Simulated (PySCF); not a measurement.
Job file and geometry (Å, from PBE0-D3(BJ)/def2-SVP) of an NMR shielding run on SMILES [H][In]([H])([H])<-[O](C)C, C₂H₉InO, PySCF, GIAO KT2/pcSseg-1 In:def2-TZVP NMR shielding, core potentials past Kr, else non-relativistic, gas phase; density fitting, a coarse starting grid and PySCF grid level 2 are the driver's defaults:

```
{"job": {"kind": "nmr", "xc": "KT2", "basis": {"default": "pcSseg-1", "In": "def2-TZVP"}, "pop": false}, "charge": 0, "multiplicity": 1}
In     0.205735    -0.353423    -2.082581
O      0.129787    -0.222904     0.294784
C     -1.099102    -0.462369     0.940703
C      0.937452     0.739502     0.932763
H     -1.620753    -1.246237     0.376756
H     -1.722817     0.448876     0.963553
H     -0.927877    -0.810432     1.973865
H      0.441274     1.726008     0.955298
H      1.165980     0.424911     1.965592
H      1.872322     0.815594     0.362820
H      1.943689    -0.317788    -2.161457
H     -0.675888     1.124823    -2.361680
H     -0.649812    -1.866550    -2.160425
```

**Question.** Write the output of this run.

**Answer.** 
```
coarse grid: 45880 points
cycle   1  E = -349.3550709483  dE = -3.141e+01  |g| = 2.257e+00  |ddm| = 4.384e+01
cycle   2  E = -326.9840697959  dE =  2.237e+01  |g| = 1.042e+01  |ddm| = 1.875e+01
cycle   3  E = -350.3265801246  dE = -2.334e+01  |g| = 9.707e-01  |ddm| = 1.655e+01
cycle   4  E = -350.4366003911  dE = -1.100e-01  |g| = 5.198e-01  |ddm| = 1.262e+00
cycle   5  E = -350.4902636300  dE = -5.366e-02  |g| = 1.155e-01  |ddm| = 4.607e-01
cycle   6  E = -350.4925051994  dE = -2.242e-03  |g| = 5.536e-02  |ddm| = 1.556e-01
cycle   7  E = -350.4931910401  dE = -6.858e-04  |g| = 1.002e-02  |ddm| = 4.379e-02
cycle   8  E = -350.4932216369  dE = -3.060e-05  |g| = 1.184e-03  |ddm| = 1.457e-02
cycle   9  E = -350.4932219876  dE = -3.507e-07  |g| = 2.307e-04  |ddm| = 1.482e-03
final grid: 96016 points
cycle  10  E = -350.4931887882  dE = -6.730e-08  |g| = 3.474e-04  |ddm| = 1.925e-03
cycle  11  E = -350.4931887548  dE =  3.343e-08  |g| = 5.685e-04  |ddm| = 6.269e-04
cycle  12  E = -350.4931888105  dE = -5.567e-08  |g| = 1.020e-04  |ddm| = 3.809e-04
cycle  13  E = -350.4931888126  dE = -2.138e-09  |g| = 1.089e-05  |ddm| = 9.677e-05
cycle  14  E = -350.4931888126  dE = -2.365e-11  |g| = 1.978e-06  |ddm| = 1.342e-05
converged SCF energy = -350.4931888126

GIAO shielding tensors (ppm)
atom      isotropic    diamagn.    paramagn.     s11        s22        s33       span
  0 In         nan         nan         nan        nan        nan        nan        nan
  1 O      322.720     396.740     -74.020    289.557    325.428    353.174     63.616
  2 C      119.542     247.523    -127.981     86.242     89.765    182.617     96.375
  3 C      119.461     247.556    -128.095     86.024     89.745    182.615     96.590
  4 H       27.236      30.174      -2.937     22.465     26.193     33.050     10.585
  5 H       27.985      30.142      -2.157     24.148     25.984     33.822      9.674
  6 H       28.086      29.344      -1.258     24.460     25.248     34.551     10.091
  7 H       27.982      30.153      -2.171     24.148     25.985     33.815      9.667
  8 H       28.086      29.353      -1.267     24.467     25.241     34.550     10.083
  9 H       27.227      30.190      -2.963     22.442     26.222     33.017     10.575
 10 H       25.484      28.316      -2.832     17.394     21.736     37.321     19.928
 11 H       25.517      28.375      -2.858     17.754     21.798     36.998     19.245
 12 H       25.483      28.311      -2.828     17.397     21.722     37.331     19.934
```

**Question.** Turn these shieldings into chemical shifts. Scale: ¹⁷O (330.66 ppm) against H2O; ¹³C (183.22 ppm), ¹H (31.18 ppm) vs TMS (reference shieldings calculated alike).

**Answer.** Averaging equivalent atoms: O 1: 7.9; C 2/3: 63.7; H 10/11/12: 5.68; H 4/5/6/7/8/9: 3.41 ppm. No reference was computed at this level for In. Experimental scales use liquid or dissolved standards, which lie at an offset from isolated H2O (liquid H2O: subtract about 36 ppm).

In is described by an effective core potential, so it has no shielding of its own here; spin–orbit effects on the atoms bonded to it, which can be large, are absent, and the values of these neighbours are rough.

Size and cost of the density-fitted run: 146 basis functions, 14 s wall time on 1 thread of an x86-64 server CPU, shared host.
